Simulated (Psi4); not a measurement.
C4H16Ga2N2, singlet, at a GFN2-xTB geometry (such geometries of metal compounds can be far from the true shape). Base run: HF/3-21G (Psi4).

Input for Psi4:
```
memory 2 GB

molecule {
0 1
  Ga    1.14900154   -0.00084733   -0.88425585
  Ga   -1.04245217    0.01549788    1.00755494
  N    -0.10422204    1.40964506   -0.13290902
  C    -0.98172425    1.97941191   -1.15432112
  C     0.56512796    2.46136838    0.63337210
  H    -1.76613749    2.60013032   -0.70014121
  H    -0.41263851    2.59003509   -1.86857291
  H    -1.46085443    1.16037663   -1.70226403
  H     1.18756398    3.08912486   -0.01832883
  H    -0.16504616    3.09921346    1.14933557
  H     1.20905695    1.99018046    1.38336372
  H     2.55278009    0.12239766   -0.23233722
  H     0.97080752   -0.12094583   -2.42291354
  N     0.04977109   -1.41713207    0.06989830
  C     0.82290467   -2.27051380    0.97286130
  C    -0.75306660   -2.21794577   -0.85318141
  H     0.16196460   -2.90356459    1.58000529
  H     1.51457474   -2.91365319    0.41234089
  H     1.40630292   -1.63056830    1.64313458
  H    -0.11579939   -2.85889677   -1.47763892
  H    -1.46929837   -2.84880154   -0.30920723
  H    -1.31364527   -1.54187053   -1.50839112
  H    -0.60135701    0.14592315    2.49052688
  H    -2.53959868   -0.09476306    0.60750610
}

set basis 3-21g

energy('scf')
print_variables()
```

Each row names what was changed in the base input (with any setting that the change needs).

```csv
change,ΔE vs base (mEh),SCF cycles,basis functions
base,0.000,8,132
guess = modhuckel,0.000,9,132
basis_guess = true,0.000,1,132
guess = sap,0.000,9,132
guess = sapgau,0.000,9,132
level_shift = 1.0,0.000,8,132
soscf = true,0.000,6,132
scf_type = dfdirj+link,(withheld),8,132
e_convergence = 1e-10,0.000,11,132
scf_initial_accelerator = none,0.000,8,132
scf_type = cd,(withheld),8,132
d_convergence = 1e-8,0.000,11,132
guess = gwh,0.000,9,132
```

Task: Complete the blanks.

Result: 
- scf_type = dfdirj+link, ΔE vs base (mEh): -1.168
- scf_type = cd, ΔE vs base (mEh): 7.635
